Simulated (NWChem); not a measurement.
```
                SMILES  formula  geometry optimised at
-  -------------------  -------  ---------------------
A  [CH3][Sb]([OH])[OH]  CH5O2Sb    PBE-D3(BJ)/def2-SVP
B  [CH3][In]([CH3])[F]  C2H6FIn    PBE-D3(BJ)/def2-SVP
C        C[O][SnH2][F]  CH5FOSn          PBE0/def2-SVP
D         [F][InH][Cl]   InHClF    PBE-D3(BJ)/def2-SVP
```

Q: Rank by dipole moment, lowest first, as NWChem gives it at N12/def2-SVP; def2 core potentials past Kr. Flexible species stand in one conformer each, which need not be the lowest.

A: A (1.29 D), C (2.36 D), D (2.97 D), B (3.56 D)
